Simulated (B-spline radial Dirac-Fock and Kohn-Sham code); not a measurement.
## Characteristic X-ray lines: Pu⁺

System: the Pu⁺ ion, [Rn] 5f6 7s1.

Method: ΔSCF Dirac-Fock with Breit, self-energy and vacuum polarisation, finite nucleus, configuration average. Computed with a B-spline atomic structure program. A line energy is the difference of two single-hole energies; the list is a selection of electric-dipole transitions between resolved j subshells. Electron correlation is not included.

```tsv
line	energy (keV)	wavelength (Å)
Kβ2'	120.651	0.10276
Kβ2''	120.389	0.10299
Kβ1	117.208	0.10578
Kβ3	116.224	0.10668
Kα1	103.725	0.11953
Kα2	99.515	0.12459
Lγ4	22.889	0.54167
Lγ6	22.149	0.55978
Lγ3	21.983	0.56401
Lγ2	21.721	0.57080
Lγ1	21.414	0.57900
Lγ5	20.700	0.59895
Lβ3	18.540	0.66875
Lβ1	18.293	0.67778
Lβ5	17.948	0.69080
Lβ7	17.699	0.70051
Lβ4	17.556	0.70623
Lβ2	17.251	0.71871
Lβ15	17.203	0.72071
Lβ6	16.490	0.75189
Lη	16.326	0.75944
Lα1	14.277	0.86842
Lα2	14.082	0.88043
Lℓ	12.115	1.0234
Mγ	3.7684	3.2901
Mβ	3.5357	3.5066
Mα1	3.3532	3.6975
Mα2	3.3410	3.7110
Mζ1	2.6486	4.6810
Mζ2	2.5818	4.8022
```
